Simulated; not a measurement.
Calculated with an electronic-structure code (gas phase, PBE0-D4/def2-TZVP geometries, no zero-point term in ΔE). CCSD(T)/CBS adds triple-zeta CCSD(T) − MP2 to the extrapolated MP2 energy (def2 sets, frozen cores). Functionals use def2-TZVPP. B3LYP here is the variant with VWN-RPA as its local correlation; programs differ in this.

Reaction (redistribution): `[AlH2][SiH]([SiH3])[SiH3]` + `BC1CC1` → `[SiH3][SiH2][SiH3]` + `B[C]1([AlH2])CC1`

`[AlH2][SiH]([SiH3])[SiH3]`:

```xyz
13

Al    2.320   -0.859   -0.212
Si    0.227   -0.002    0.701
Si   -0.282    2.068   -0.265
Si   -1.540   -1.427    0.137
H     3.559   -1.210    0.718
H     2.430   -1.068   -1.782
H     0.255    0.159    2.186
H    -1.576    2.599    0.243
H    -0.382    1.903   -1.740
H     0.781    3.071    0.020
H    -1.337   -2.788    0.705
H    -1.614   -1.547   -1.345
H    -2.840   -0.900    0.634
```

`BC1CC1`:

Cartesian coordinates in Å:
```
B 0.494 0.939 -1.209
C 0.616 -0.066 -0.078
C -0.339 0.092 1.111
C -0.564 -1.010 0.170
H -0.592 1.378 -1.474
H 1.440 1.309 -1.844
H 1.582 -0.485 0.184
H -1.015 0.937 1.094
H 0.083 -0.132 2.083
H -0.303 -2.015 0.477
H -1.401 -0.947 -0.514
```

`[SiH3][SiH2][SiH3]`:

```xyz
11

Si   -1.219    0.948    1.193
Si    0.606    0.726   -0.251
Si    0.776   -1.480   -1.009
H    -1.349    2.344    1.689
H    -1.051    0.040    2.360
H    -2.472    0.576    0.482
H     1.857    1.107    0.462
H     0.438    1.643   -1.414
H    -0.468   -1.861   -1.731
H     0.951   -2.398    0.149
H     1.932   -1.646   -1.930
```

`B[C]1([AlH2])CC1`:

Cartesian coordinates in Å:
```
B -1.554 0.650 -0.304
C -0.260 -0.053 0.090
Al -0.121 -1.974 0.260
C 0.926 0.636 -0.674
C 0.811 0.814 0.770
H -1.608 1.854 -0.280
H -2.521 0.047 -0.680
H 1.325 -2.581 0.543
H -1.384 -2.924 0.118
H 0.676 1.469 -1.321
H 1.695 -0.019 -1.069
H 0.487 1.779 1.142
H 1.527 0.301 1.405
```

```json
{"level": "PBE-D4", "ΔE (kcal/mol)": "7.8", "difference from CCSD(T)/CBS": "3.0"}
{"level": "r2SCAN-D4", "ΔE (kcal/mol)": "6.3", "difference from CCSD(T)/CBS": "1.5"}
{"level": "PBE0-D4", "ΔE (kcal/mol)": "7.6", "difference from CCSD(T)/CBS": "2.8"}
{"level": "B3LYP-D4", "ΔE (kcal/mol)": "5.3", "difference from CCSD(T)/CBS": "0.5"}
{"level": "ωB97X-V", "ΔE (kcal/mol)": "5.1", "difference from CCSD(T)/CBS": "0.3"}
{"level": "ωB97M-V", "ΔE (kcal/mol)": "3.8", "difference from CCSD(T)/CBS": "-1.0"}
{"level": "B2PLYP", "ΔE (kcal/mol)": "4.6", "difference from CCSD(T)/CBS": "-0.2"}
{"level": "PBE", "ΔE (kcal/mol)": "8.0", "difference from CCSD(T)/CBS": "3.2"}
{"level": "r2SCAN", "ΔE (kcal/mol)": "6.3", "difference from CCSD(T)/CBS": "1.5"}
{"level": "PBE0", "ΔE (kcal/mol)": "7.7", "difference from CCSD(T)/CBS": "2.9"}
{"level": "B3LYP", "ΔE (kcal/mol)": "5.5", "difference from CCSD(T)/CBS": "0.7"}
{"level": "HF/def2-TZVPP", "ΔE (kcal/mol)": "4.6", "difference from CCSD(T)/CBS": "-0.2"}
{"level": "MP2/def2-TZVPP", "ΔE (kcal/mol)": "3.4", "difference from CCSD(T)/CBS": "-1.4"}
{"level": "SCS-MP2/def2-TZVPP", "ΔE (kcal/mol)": "3.3", "difference from CCSD(T)/CBS": "-1.5"}
{"level": "CCSD/def2-TZVPP", "ΔE (kcal/mol)": "5.0", "difference from CCSD(T)/CBS": "0.2"}
{"level": "CCSD(T)/def2-TZVPP", "ΔE (kcal/mol)": "4.9", "difference from CCSD(T)/CBS": "0.1"}
{"level": "HF/def2-QZVPP", "ΔE (kcal/mol)": "4.4", "difference from CCSD(T)/CBS": "-0.4"}
{"level": "MP2/def2-QZVPP", "ΔE (kcal/mol)": "3.2", "difference from CCSD(T)/CBS": "-1.6"}
{"level": "SCS-MP2/def2-QZVPP", "ΔE (kcal/mol)": "3.2", "difference from CCSD(T)/CBS": "-1.6"}
{"level": "HF/CBS(def2)", "ΔE (kcal/mol)": "4.3", "difference from CCSD(T)/CBS": "-0.5"}
{"level": "MP2/CBS(def2)", "ΔE (kcal/mol)": "3.2", "difference from CCSD(T)/CBS": "-1.6"}
{"level": "CCSD/CBS(def2)", "ΔE (kcal/mol)": "4.8", "difference from CCSD(T)/CBS": "0.0"}
{"level": "CCSD(T)/CBS", "ΔE (kcal/mol)": "4.8", "difference from CCSD(T)/CBS": "0"}
```

Largest T1 diagnostic among the species: 0.014.

CCSD(T)/CBS has its own doubt, a few kJ/mol and more with outer-core shells, so smaller differences from it don't rank the levels.

Wall times of runs on species here (11 to 13 atoms): PBE-D4/def2-TZVPP single point (4 runs), 1.1 to 3.2 s each; r2SCAN-D4/def2-TZVPP single point (4 runs), 1.8 to 6 s each; B97M-V/def2-TZVPP single point (2 runs), 3 to 12 s each; wB97M-V/def2-TZVPP single point (4 runs), 4.3 to 14 s each; PBE0-D4/def2-TZVP relaxation (4 runs), 7.5 to 59 s each; CCSD(T)/def2-TZVPP single point (4 runs), 15 s to 2.6 min each. They ran on 2 to 4 threads of various Arm Neoverse and Intel Xeon processors. The hosts were shared, so the times are rough. The program was a development build.
